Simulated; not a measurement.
Series ZnMeX: binding per atom (eV) at several levels, gas phase, relaxed structures. Core potentials for I in the def2 sets, no spin–orbit coupling. Binding counts from free atoms in the multiplicity of their measured ground term, without zero-point energy. A dash marks a value that wasn't run or was left out as unsound. The structures are stationary points that may keep the symmetry of their start. Correlated methods freeze inner cores and use unrestricted references for open shells.

```json
{"species": "ZnMeI (CH3IZn)", "state": "singlet", "geometry": "PBE0-D4/def2-TZVP", "PBE-D4/def2-SVP": "3.06", "PBE-D4/def2-TZVP": "3.01", "r2SCAN-D4/def2-TZVP": "3.01", "PBE0-D4/def2-TZVP": "3.00", "MP2/def2-TZVP": "2.95", "CCSD(T)/def2-TZVPP": "2.92"}
{"species": "ZnMeCl (CH3ClZn)", "state": "singlet", "geometry": "B3LYP-D4/def2-TZVP", "PBE-D4/def2-SVP": "3.21", "PBE-D4/def2-TZVP": "3.17", "r2SCAN-D4/def2-TZVP": "3.18", "PBE0-D4/def2-TZVP": "3.15", "MP2/def2-TZVP": "3.10", "CCSD(T)/def2-TZVPP": "3.07"}
{"species": "ZnMeBr (CH3BrZn)", "state": "singlet", "geometry": "PBE0-D4/def2-TZVP", "PBE-D4/def2-SVP": "3.15", "PBE-D4/def2-TZVP": "3.10", "r2SCAN-D4/def2-TZVP": "3.11", "PBE0-D4/def2-TZVP": "3.08", "MP2/def2-TZVP": "3.03", "CCSD(T)/def2-TZVPP": "3.01"}
{"species": "ZnMeH (CH4Zn)", "state": "singlet", "geometry": "PBE-D4/def2-TZVP", "PBE-D4/def2-SVP": "2.99", "PBE-D4/def2-TZVP": "2.95", "r2SCAN-D4/def2-TZVP": "2.96", "PBE0-D4/def2-TZVP": "2.93", "MP2/def2-TZVP": "2.84", "CCSD(T)/def2-TZVPP": "2.89"}
{"species": "ZnMeF (CH3FZn)", "state": "singlet", "geometry": "PBE-D4/def2-TZVP", "PBE-D4/def2-SVP": "3.36", "PBE-D4/def2-TZVP": "3.33", "r2SCAN-D4/def2-TZVP": "3.31", "PBE0-D4/def2-TZVP": "3.27", "MP2/def2-TZVP": "3.27", "CCSD(T)/def2-TZVPP": "3.21"}
{"species": "ZnMe(CN) (C2H3NZn)", "state": "singlet", "geometry": "B3LYP-D4/def2-SVP", "PBE-D4/def2-SVP": "4.03", "PBE-D4/def2-TZVP": "3.97", "r2SCAN-D4/def2-TZVP": "3.86", "PBE0-D4/def2-TZVP": "3.87", "MP2/def2-TZVP": "3.85", "CCSD(T)/def2-TZVPP": "3.75"}
{"species": "ZnMe(NH2) (CH5NZn)", "state": "singlet", "geometry": "r2SCAN-D4/def2-TZVP", "PBE-D4/def2-SVP": "3.28", "PBE-D4/def2-TZVP": "3.27", "r2SCAN-D4/def2-TZVP": "3.22", "PBE0-D4/def2-TZVP": "3.21", "MP2/def2-TZVP": "3.13", "CCSD(T)/def2-TZVPP": "3.14"}
{"species": "ZnMe(CCH) (C3H4Zn)", "state": "singlet", "geometry": "B3LYP-D4/def2-SVP", "PBE-D4/def2-SVP": "3.99", "PBE-D4/def2-TZVP": "3.94", "r2SCAN-D4/def2-TZVP": "3.87", "PBE0-D4/def2-TZVP": "3.86", "MP2/def2-TZVP": "3.83", "CCSD(T)/def2-TZVPP": "3.76"}
{"species": "ZnMe(SiH3) (CH6SiZn)", "state": "singlet", "geometry": "PBE-D4/def2-SVP", "PBE-D4/def2-SVP": "3.03", "PBE-D4/def2-TZVP": "2.99", "r2SCAN-D4/def2-TZVP": "3.01", "PBE0-D4/def2-TZVP": "2.98", "MP2/def2-TZVP": "2.88", "CCSD(T)/def2-TZVPP": "2.94"}
{"species": "ZnMe(OMe) (C2H6OZn)", "state": "singlet", "geometry": "PBE-D4/def2-SVP", "PBE-D4/def2-SVP": "3.64", "PBE-D4/def2-TZVP": "3.59", "r2SCAN-D4/def2-TZVP": "3.55", "PBE0-D4/def2-TZVP": "3.53", "MP2/def2-TZVP": "–", "CCSD(T)/def2-TZVPP": "–"}
{"species": "ZnMe(vinyl) (C3H6Zn)", "state": "singlet", "geometry": "PBE-D4/def2-SVP", "PBE-D4/def2-SVP": "3.82", "PBE-D4/def2-TZVP": "3.76", "r2SCAN-D4/def2-TZVP": "3.71", "PBE0-D4/def2-TZVP": "3.71", "MP2/def2-TZVP": "3.62", "CCSD(T)/def2-TZVPP": "3.62"}
{"species": "ZnMe(SMe) (C2H6SZn)", "state": "singlet", "geometry": "PBE-D4/def2-SVP", "PBE-D4/def2-SVP": "3.50", "PBE-D4/def2-TZVP": "3.46", "r2SCAN-D4/def2-TZVP": "3.44", "PBE0-D4/def2-TZVP": "3.43", "MP2/def2-TZVP": "–", "CCSD(T)/def2-TZVPP": "–"}
{"species": "ZnMe(SeMe) (C2H6SeZn)", "state": "singlet", "geometry": "PBE-D4/def2-SVP", "PBE-D4/def2-SVP": "3.44", "PBE-D4/def2-TZVP": "3.40", "r2SCAN-D4/def2-TZVP": "3.38", "PBE0-D4/def2-TZVP": "3.37", "MP2/def2-TZVP": "–", "CCSD(T)/def2-TZVPP": "–"}
{"species": "ZnMeEt (C3H8Zn)", "state": "singlet", "geometry": "r2SCAN-D4/def2-SVP", "PBE-D4/def2-SVP": "3.70", "PBE-D4/def2-TZVP": "3.65", "r2SCAN-D4/def2-TZVP": "3.62", "PBE0-D4/def2-TZVP": "3.62", "MP2/def2-TZVP": "–", "CCSD(T)/def2-TZVPP": "–"}
```

Timing: 178 timed runs behind this (inputs of 6 to 12 atoms) took 0.35 s to 9.2 min of wall time each (median 5.5 s), on 4 threads of various AMD EPYC, Arm Neoverse and Intel Xeon processors. Among them: PBE-D4/def2-SVP single point (14 runs, 6 to 12 atoms), 0.35 to 1.9 s each; PBE0-D4/def2-TZVP single point (42 runs, 6 to 12 atoms), 0.8 to 96 s each; r2SCAN-D4/def2-TZVP single point (42 runs, 6 to 12 atoms), 1.1 to 84 s each; PBE-D4/def2-SVP relaxation (5 runs, 9 to 10 atoms), 2.6 to 20 s each; r2SCAN-D4/def2-SVP relaxation (12 atoms), 9.5 s; B3LYP-D4/def2-SVP relaxation (2 runs, 7 to 8 atoms), 21 to 31 s each. Launch command: `dft run in.yaml --threads 4 --pin off --events-out ev --progress --plain --max-ram 3916MiB`. Each time covers all that its run computed. The hosts were shared, and the program was a development build.
